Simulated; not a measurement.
An input meant for `CCCCCCCCCC[S][Au]` (charge 0, singlet).

```yaml
crystal:
  periodic: [false, false, false]
  atoms:
    - {symbol: C, position_ang: [-10.567326, -0.382433, 2.475854]}
    - {symbol: C, position_ang: [-7.726171, -0.490196, 3.003788]}
    - {symbol: C, position_ang: [-6.097679, 0.272485, 0.733465]}
    - {symbol: C, position_ang: [-3.250922, 0.173553, 1.245409]}
    - {symbol: C, position_ang: [-1.619809, 0.935991, -1.021069]}
    - {symbol: C, position_ang: [1.224897, 0.820117, -0.497327]}
    - {symbol: C, position_ang: [2.862254, 1.532626, -2.779307]}
    - {symbol: C, position_ang: [5.717164, 1.573715, -2.256961]}
    - {symbol: C, position_ang: [6.820778, -1.004292, -1.522948]}
    - {symbol: C, position_ang: [9.661830, -0.920562, -1.019815]}
    - {symbol: S, position_ang: [11.133527, -3.953731, -0.218763]}
    - {symbol: Au, position_ang: [9.037795, -5.132993, 3.343462]}
    - {symbol: H, position_ang: [-11.692742, -0.944201, 4.152064]}
    - {symbol: H, position_ang: [-11.167981, 1.553188, 1.931120]}
    - {symbol: H, position_ang: [-11.098491, -1.662587, 0.900069]}
    - {symbol: H, position_ang: [-7.261172, 0.756297, 4.633582]}
    - {symbol: H, position_ang: [-7.192305, -2.432286, 3.611670]}
    - {symbol: H, position_ang: [-6.554323, -0.975838, -0.899594]}
    - {symbol: H, position_ang: [-6.627602, 2.215730, 0.119682]}
    - {symbol: H, position_ang: [-2.794520, 1.418842, 2.880526]}
    - {symbol: H, position_ang: [-2.722157, -1.770706, 1.856292]}
    - {symbol: H, position_ang: [-2.140325, 2.881616, -1.633870]}
    - {symbol: H, position_ang: [-2.075620, -0.309454, -2.655914]}
    - {symbol: H, position_ang: [1.711612, -1.117921, 0.156726]}
    - {symbol: H, position_ang: [1.689434, 2.094288, 1.113930]}
    - {symbol: H, position_ang: [2.271759, 3.427137, -3.473460]}
    - {symbol: H, position_ang: [2.464735, 0.199886, -4.359394]}
    - {symbol: H, position_ang: [6.120791, 2.961019, -0.725628]}
    - {symbol: H, position_ang: [6.716689, 2.295176, -3.960134]}
    - {symbol: H, position_ang: [5.883147, -1.726517, 0.215460]}
    - {symbol: H, position_ang: [6.421991, -2.422192, -3.021459]}
    - {symbol: H, position_ang: [10.711736, -0.377113, -2.763766]}
    - {symbol: H, position_ang: [10.139044, 0.511337, 0.436271]}
basis:
  gaussian: {orbitals: def2-SVPD, fitting: {mean_field: def2-universal-jkfit}}
hamiltonian: {xc: {name: BHLYP}}
scf: {lower_state_search: light}
output: {forces: true}
```

```sh
$ dft run in.yaml --threads 4 --pin off --events-out ev --progress --plain --max-ram 6963MiB
```

It prints (some lines left out):

```
Functional definition: BHLYP
  name "BHLYP"
  cite "Becke, J. Chem. Phys. 98, 1372 (1993) doi:10.1063/1.464304"
  cite "Becke, Phys. Rev. A 38, 3098 (1988) doi:10.1103/PhysRevA.38.3098"
  cite "Lee, Yang & Parr, Phys. Rev. B 37, 785 (1988) doi:10.1103/PhysRevB.37.785"
  parameter a = 0.5
  exchange = (1 - a)*b88_x + a*exact_x
  correlation = lyp_c
1503 factors; integrals over basis functions are off by at most 5.6e-1 eV
mean field evaluation 1: about -25044.4433 eV, gradient 7.3e1 eV
mean field evaluation 2: about -22967.8669 eV, gradient 4.2e2 eV
mean field evaluation 4: about -25072.1635 eV, gradient 4.5e1 eV
mean field evaluation 8: about -25076.0956 eV, gradient 3.8e1 eV
mean field evaluation 16: about -25088.6472 eV, gradient 9.5e-2 eV
mean field evaluation 32: about -25088.6480 eV, gradient 3.3e-6 eV
mean field -25088.64803817 eV, -921.9908097065 hartree, gradient 1.1e-7 eV, S^2 0.000000; 4 other end points of the search recorded, 0 dependent functions left out
the calculation of the forces begins
reference -25088.64877062 eV, -921.9908366233 hartree; 58, 58 occupied and 372, 372 virtual orbitals, 1503 factors
Total energy: -25088.64877062 eV, -921.9908366233 hartree
Atom 0 at   -10.567326    -0.382433     2.475854 Å, force    -2.756484     0.174026    -0.722752 eV/Å
Atom 1 at    -7.726171    -0.490196     3.003788 Å, force     1.269460    -0.923979     2.970362 eV/Å
Atom 2 at    -6.097679     0.272485     0.733465 Å, force    -1.382631     0.959813    -3.104355 eV/Å
Atom 3 at    -3.250922     0.173553     1.245409 Å, force     1.377218    -0.974081     3.133642 eV/Å
Atom 4 at    -1.619809     0.935991    -1.021069 Å, force    -1.357391     0.978317    -3.147230 eV/Å
Atom 5 at     1.224897     0.820117    -0.497327 Å, force     1.331920    -0.934826     3.156519 eV/Å
Atom 6 at     2.862254     1.532626    -2.779307 Å, force    -1.695673     0.679667    -3.120182 eV/Å
Atom 7 at     5.717164     1.573715    -2.256961 Å, force     2.189995     2.837775    -0.111570 eV/Å
Atom 8 at     6.820778    -1.004292    -1.522948 Å, force    -1.844601    -2.896065     0.302439 eV/Å
Atom 9 at     9.661830    -0.920562    -1.019815 Å, force     1.789526     2.839202    -0.499559 eV/Å
Atom 10 at    11.133527    -3.953731    -0.218763 Å, force    -0.238687     0.200820     0.157147 eV/Å
Atom 11 at     9.037795    -5.132993     3.343462 Å, force     0.117705     0.081973    -0.231169 eV/Å
Atom 12 at   -11.692742    -0.944201     4.152064 Å, force     1.668708     0.812377    -2.420217 eV/Å
Atom 13 at   -11.167981     1.553188     1.931120 Å, force     0.923910    -2.941321     0.824230 eV/Å
Atom 14 at   -11.098491    -1.662587     0.900069 Å, force     0.818079     1.945432     2.388657 eV/Å
Atom 15 at    -7.261172     0.756297     4.633582 Å, force    -0.712495    -2.179745    -2.568039 eV/Å
Atom 16 at    -7.192305    -2.432286     3.611670 Å, force    -0.828640     3.234790    -0.831937 eV/Å
Atom 17 at    -6.554323    -0.975838    -0.899594 Å, force     0.692773     2.217794     2.607987 eV/Å
Atom 18 at    -6.627602     2.215730     0.119682 Å, force     0.819391    -3.287930     0.850105 eV/Å
Atom 19 at    -2.794520     1.418842     2.880526 Å, force    -0.699677    -2.219813    -2.612256 eV/Å
Atom 20 at    -2.722157    -1.770706     1.856292 Å, force    -0.824495     3.292516    -0.840962 eV/Å
Atom 21 at    -2.140325     2.881616    -1.633870 Å, force     0.804652    -3.301409     0.847396 eV/Å
Atom 22 at    -2.075620    -0.309454    -2.655914 Å, force     0.692321     2.222141     2.617936 eV/Å
Atom 23 at     1.711612    -1.117921     0.156726 Å, force    -0.755386     3.299240    -0.917509 eV/Å
Atom 24 at     1.689434     2.094288     1.113930 Å, force    -0.715098    -2.265968    -2.566032 eV/Å
Atom 25 at     2.271759     3.427137    -3.473460 Å, force     0.950063    -3.198091     0.936353 eV/Å
Atom 26 at     2.464735     0.199886    -4.359394 Å, force     0.579841     2.361233     2.509492 eV/Å
Atom 27 at     6.120791     2.961019    -0.725628 Å, force    -0.533110    -2.197617    -2.655584 eV/Å
Atom 28 at     6.716689     2.295176    -3.960134 Å, force    -1.584391    -1.002462     2.910801 eV/Å
Atom 29 at     5.883147    -1.726517     0.215460 Å, force     1.502321     1.017805    -2.959030 eV/Å
Atom 30 at     6.421991    -2.422192    -3.021459 Å, force     0.582838     2.232919     2.632427 eV/Å
Atom 31 at    10.711736    -0.377113    -2.763766 Å, force    -1.587143    -0.760397     2.981809 eV/Å
Atom 32 at    10.139044     0.511337     0.436271 Å, force    -0.594818    -2.304137    -2.518918 eV/Å
Dipole moment:     1.449817    -0.738880     0.655660 e Å
```

What is wrong with this run?

The coordinates are in bohr but typed as ångström. The run converged. The result belongs to that input, not to the species as meant.

Time and hardware: the calculation behind this (33 atoms in its input) took 99 s of wall time on 4 threads of Arm Neoverse V2. The host was shared with other jobs. The program was a development build.
